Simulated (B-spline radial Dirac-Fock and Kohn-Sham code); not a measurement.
## How the binding energies of Lr¹⁵⁺ add up

System: Lr¹⁵⁺ in the configuration [Xe] 4f14 5d10 5f8 6s2; nuclear rms radius 5.9465 fm (A = 266).

The run's input, task.json:

```json
{"items": [{
  "Z": 103,
  "q": 15,
  "cfg": [[1, 0, 2], [2, 0, 2], [2, 1, 6], [3, 0, 2], [3, 1, 6], [3, 2, 10], [4, 0, 2], [4, 1, 6], [4, 2, 10], [4, 3, 14], [5, 0, 2], [5, 1, 6], [5, 2, 10], [5, 3, 8], [6, 0, 2]],
  "A": 266,
  "rrms": 5.9465,
  "do": ["binding"]
}]}
```

Command: `python xray_run.py task.json out`

Level of theory: Dirac-Fock (average of configuration) total-energy differences with a finite nucleus, the Breit interaction including its frequency dependence, and self-energy and vacuum-polarisation corrections; an atomic code on a B-spline grid. Electron correlation is not included. Energies are counted from the vacuum level.

All terms are in eV, carry their sign (relaxation lowers the binding energy) and add up to the binding energy; ⟨r⟩ is the mean radius of the orbital in the initial state.

| subshell | −ε (Koopmans) | relaxation | Gaunt | retardation | QED | binding energy | ⟨r⟩ (bohr) |
| --- | --- | --- | --- | --- | --- | --- | --- |
| 1s | 154486.2 | -110.72 | -796.06 | 77.55 | -385.76 | 153271.2 | 0.011 |
| 2s | 30633.1 | -63.67 | -103.71 | 8.51 | -69.03 | 30405.2 | 0.047 |
| 2p1/2 | 29654.2 | -70.54 | -172.69 | 14.52 | -9.82 | 29415.7 | 0.037 |
| 2p3/2 | 22818.0 | -61.64 | -101.67 | 25.93 | -9.91 | 22670.7 | 0.049 |
| 3s | 8317.7 | -34.34 | -21.85 | 1.93 | -16.07 | 8247.4 | 0.123 |
| 3p1/2 | 7866.4 | -36.31 | -35.62 | 2.36 | -2.78 | 7794.1 | 0.115 |
| 3p3/2 | 6231.9 | -31.45 | -20.44 | 5.49 | -2.81 | 6182.6 | 0.136 |
| 3d3/2 | 5539.6 | -35.62 | -15.73 | 1.64 | 1.00 | 5490.9 | 0.117 |
| 3d5/2 | 5235.3 | -34.13 | -11.20 | 1.78 | 0.29 | 5192.0 | 0.123 |
| 4s | 2518.3 | -14.41 | -5.52 | 0.51 | -4.45 | 2494.4 | 0.265 |
| 4p1/2 | 2305.6 | -14.75 | -9.00 | 0.57 | -0.67 | ? | 0.262 |
| 4p3/2 | 1850.5 | -12.31 | -4.68 | 1.41 | -0.71 | 1834.2 | 0.301 |
| 4d3/2 | 1518.8 | -12.83 | -2.97 | 0.27 | 0.30 | 1503.6 | 0.294 |
| 4d5/2 | 1439.1 | -12.16 | -1.84 | 0.32 | 0.12 | 1425.5 | 0.304 |
| 4f5/2 | 1002.1 | -13.52 | -0.36 | -0.09 | 0.32 | 988.5 | 0.286 |
| 4f7/2 | 979.9 | -13.15 | 0.17 | -0.07 | 0.24 | 967.1 | 0.291 |
| 5s | 827.2 | -4.21 | -1.48 | 0.14 | -1.22 | 820.4 | 0.536 |
| 5p1/2 | 734.7 | -4.06 | -2.30 | 0.14 | -0.15 | 728.3 | 0.550 |
| 5p3/2 | 612.3 | -3.01 | -1.13 | 0.37 | -0.17 | 608.3 | 0.625 |
| 5d3/2 | 473.6 | -2.64 | -0.57 | 0.06 | 0.09 | 470.5 | 0.666 |
| 5d5/2 | 454.7 | -2.37 | -0.32 | 0.07 | 0.05 | 452.1 | 0.690 |
| 5f | 293.9 | -1.58 | 0.08 | -0.02 | 0.06 | 292.5 | 0.811 |
| 6s | 329.7 | -0.62 | -0.43 | 0.04 | -0.36 | 328.3 | 1.041 |

Question: Which binding energy belongs in the row of 4p1/2?

Answer: 2281.8 eV, the sum of the terms in that row (to rounding).

For the deepest level, K (1s), the Breit terms make up -0.469 % of the binding energy, QED -0.252 % and orbital relaxation -0.072 %.

Spin-orbit splittings: 2p 6744.9 eV, 3p 1611.4 eV, 3d 298.9 eV, 4p 447.5 eV, 4d 78.08 eV, 4f 21.43 eV, 5p 120.0 eV, 5d 18.38 eV.

Going to the tabulated ground configuration of the next ion removes an electron from O6,7 (5f), computed at 292.5 eV. NIST lists 322 ± 12 eV as the ionisation energy of this species (theoretical), +29.55 eV from the computed value. Where a p, d or f shell is open in either ion the computed value averages over both j values and all terms, while the table refers to the lowest levels; that difference holds spin-orbit splitting (largest in heavy or highly charged ions), term energies where several electrons share open shells, and correlation, and it can reach 10 % or more.
